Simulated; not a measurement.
Start from `C[SiH2]N(C)[SiH3]` and change one atom or group to get `BN([SiH3])[SiH2]C`.

PBE0-D4/def2-TZVP geometries, multiplicity 1. Each molecule was computed in one conformer, which needn't be the lowest.

```json
{"property": "size of the dipole moment (ωB97M-V/def2-TZVPP) / D", "`C[SiH2]N(C)[SiH3]`": "1.24"}
{"property": "HOMO–LUMO gap (B3LYP/def2-TZVPP) / eV", "`C[SiH2]N(C)[SiH3]`": "6.92"}
{"property": "LUMO energy (PBE0/def2-TZVPP) / eV", "`C[SiH2]N(C)[SiH3]`": "0.40"}
{"property": "vertical ionisation energy (CCSD(T)/CBS(def2)) / eV", "`C[SiH2]N(C)[SiH3]`": "9.11"}
{"property": "zero-point energy (PBE0-D4/def2-TZVP) / kJ/mol", "`C[SiH2]N(C)[SiH3]`": "323.5"}
{"property": "HOMO energy (ωB97M-V/def2-TZVPP) / eV", "`C[SiH2]N(C)[SiH3]`": "-9.21"}
```

Problem. Give the same properties after the change, and the shifts. (An estimate is asked.)

Solution. The calculation gave: 
```csv
property,`BN([SiH3])[SiH2]C`,shift
size of the dipole moment (ωB97M-V/def2-TZVPP) / D,1.12,-0.12
HOMO–LUMO gap (B3LYP/def2-TZVPP) / eV,7.30,0.38
LUMO energy (PBE0/def2-TZVPP) / eV,-0.54,-0.94
vertical ionisation energy (CCSD(T)/CBS(def2)) / eV,10.53,1.42
zero-point energy (PBE0-D4/def2-TZVP) / kJ/mol,282.4,-41.1
HOMO energy (ωB97M-V/def2-TZVPP) / eV,-10.51,-1.30
```

With PBE0 the HOMO falls by 1.35 eV and the LUMO falls by 0.94 eV, so the gap widens by about 0.41 eV. PBE moves the HOMO by -1.41 eV and ωB97M-V by -1.30 eV. The zero-point energy changes by -41.1 kJ/mol with -3 modes. Dipoles are sizes alone; their direction can turn.

B3LYP here is the variant with VWN-RPA as its local correlation; programs differ in this.

Positive LUMOs are unbound, so they and the gaps depend on the basis.

Wall-clock times of runs on species here (15 to 16 atoms): PBE0-D4/def2-TZVPP single point (2 runs), 2.7 to 3 s each; B97M-V/def2-TZVPP single point (2 runs), 3.1 to 3.6 s each; wB97M-V/def2-TZVPP single point (2 runs), 4 to 4.6 s each; CCSD(T)/def2-TZVPP single point (2 runs), 5.5 to 7 s each; PBE0-D4/def2-TZVP relaxation (2 runs), 17 to 22 s each; PBE0-D4/def2-TZVP vibrational analysis (2 runs), 88 to 90 s each. They ran on one NVIDIA H100 GPU, with 2 threads of AMD EPYC 7R13. The hosts and some GPUs were shared with other jobs. The program was a development build.
